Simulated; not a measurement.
Program: an electronic-structure code. Geometries: PBE0-D4/def2-TZVP. ΔE: electronic, gas phase. CCSD(T)/CBS adds triple-zeta CCSD(T) − MP2 to the extrapolated MP2 energy (def2 sets, frozen cores). DFT in def2-TZVPP. Elements past krypton have def2 core potentials. For Sn outer-core shells are correlated without core-valence functions, which leaves a few kJ/mol of doubt a bond.

`N#[C][Sn]([Cl])([Cl])[Cl]` + `Clc1cccs1` → tin tetrachloride + `N#Cc1cccs1`  (formal exchange of groups at the Sn–C bond)

`N#[C][Sn]([Cl])([Cl])[Cl]`:

```xyz
6

N     1.875   -1.960    0.224
C     1.084   -1.128    0.128
Sn   -0.356    0.373   -0.043
Cl   -1.159    0.868    2.036
Cl   -2.051   -0.377   -1.376
Cl    0.606    2.224   -0.969
```

`Clc1cccs1`:

```xyz
9

Cl    1.665    1.278    2.099
C     0.606    0.585    0.957
C     0.946   -0.112   -0.163
C    -0.199   -0.541   -0.879
C    -1.367   -0.163   -0.289
S    -1.092    0.721    1.146
H     1.969   -0.303   -0.453
H    -0.153   -1.110   -1.798
H    -2.376   -0.356   -0.619
```

`[Cl][Sn]([Cl])([Cl])[Cl]`:

Cartesian coordinates in Å:
```
Cl -2.156 -0.462 -0.608
Sn 0.000 0.000 0.000
Cl 0.707 1.891 -1.076
Cl 0.101 0.327 2.262
Cl 1.348 -1.755 -0.577
```

`N#Cc1cccs1`:

```xyz
10

N     2.625    2.280    0.081
C     1.721    1.564    0.094
C     0.614    0.692    0.112
C     0.490   -0.514   -0.532
C    -0.757   -1.122   -0.294
C    -1.556   -0.370    0.522
S    -0.803    1.073    1.005
H     1.275   -0.932   -1.147
H    -1.056   -2.075   -0.707
H    -2.554   -0.596    0.865
```

(1) Is it downhill or uphill in electronic energy at CCSD(T)/CBS, and by how much? (An estimate is asked.)

(2) What do these levels give: revPBE-D4, PBE0-D4, CAM-B3LYP-D4, ωB97X-V, B2PLYP, PBE-QIDH, BLYP, r2SCAN, MP2/def2-TZVPP, SCS-MP2/def2-TZVPP, MP2/def2-QZVPP, MP2/CBS(def2)? (Estimate.)

Largest T1 diagnostic among the species: 0.014.

## Answers

(1) The calculation gave: Downhill: ΔE = -34.1 kcal/mol.

(2) The calculation gave: revPBE-D4 -36.4, PBE0-D4 -37.2, CAM-B3LYP-D4 -36.4, ωB97X-V -34.6, B2PLYP -36.1, PBE-QIDH -35.9, BLYP -37.2, r2SCAN -38.3, MP2/def2-TZVPP -34.1, SCS-MP2/def2-TZVPP -33.1, MP2/def2-QZVPP -34.9, MP2/CBS(def2) -35.3 kcal/mol.

In def2-TZVPP, CCSD(T) changes the Hartree–Fock value by +4.2 kcal/mol (the triples alone add +0.2 kcal/mol) and MP2 changes it by +3.0 kcal/mol. At CCSD(T), def2-SVP lies −2.2 kcal/mol from the extrapolated value and def2-TZVPP +1.2 kcal/mol.

Wall-clock times of runs on species here (5 to 10 atoms): revPBE-D4/def2-TZVPP single point (4 runs), 1.4 to 3 s each on 2 to 4 threads; PBE0-D4/def2-TZVPP single point (4 runs), 2.8 to 4.7 s each on 2 to 4 threads; B3LYP-D4/def2-TZVPP single point (4 runs), 4.2 to 8 s each on 2 to 4 threads; CCSD(T)/def2-QZVPP single point, 19 s on one NVIDIA H100 GPU, with 2 threads; PBE0-D4/def2-TZVP relaxation (4 runs), 12 to 37 s each on 2 to 4 threads, plus one NVIDIA H100 GPU for one of the runs; CCSD(T)/def2-TZVPP single point (4 runs), 4.4 s to 4.3 min each on 2 to 4 threads, plus one NVIDIA H100 GPU for one of the runs. They ran on Arm Neoverse V1 or Arm Neoverse V2 (where recorded). Some hosts and some GPUs were shared, so the times are rough. The program was a development build.
